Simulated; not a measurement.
`[BH2-]1[Cl+][BH2-][Cl+]1`. Total charge 0; spin multiplicity 1.

Z-matrix (Å, degrees):
```
B
Cl 1 1.951
Cl 1 1.951 2 94.7
H 1 1.188 2 109.8 3 -113.0
H 1 1.189 2 108.3 3 111.0
B 2 1.951 1 81.6 3 -20.5
H 6 1.189 2 108.3 1 -90.4
H 6 1.188 2 109.8 1 133.6
```

**Question.** List the harmonic frequencies (cm⁻¹, unscaled) at PBE0-D4/def2-TZVP. (An estimate is asked.)

**Answer.** Computed: 100, 284, 392, 512, 534, 579, 756, 784, 834, 846, 1001, 1089, 1154, 1166, 2612, 2617, 2726, 2728.

**Question.** Is this a minimum?

**Answer.** Yes, all 18 modes are real.

**Question.** Give the ideal-gas thermochemistry at 298.15 K and 1 bar (rigid rotor, harmonic oscillator; point group C2v, symmetry number 2).

**Answer.** Zero-point energy 123.9 kJ/mol; H(298) − E = 140.4 kJ/mol; entropy 304.6 J/(mol·K), of which translation 165.9, rotation 102.3, vibration 36.5; G(298) − E = 49.5 kJ/mol.

**Question.** And at 400, 500, 600, 800 and 1000 K?

**Answer.** 
| T (K) | H − E (kJ/mol) | S (J/mol/K) | G − E (kJ/mol) |
| --- | --- | --- | --- |
| 400 | 149.9 | 332.1 | 17.1 |
| 500 | 160.8 | 356.4 | -17.4 |
| 600 | 172.9 | 378.3 | -54.1 |
| 800 | 199.4 | 416.4 | -133.7 |
| 1000 | 228.3 | 448.6 | -220.3 |

Wall times of runs on this molecule (8 atoms): PBE0-D4/def2-TZVP relaxation, 39 s; PBE0-D4/def2-TZVP vibrational analysis, 63 s. They ran on 2 threads of AMD EPYC 7R13. The hosts were shared, and the program was a development build.
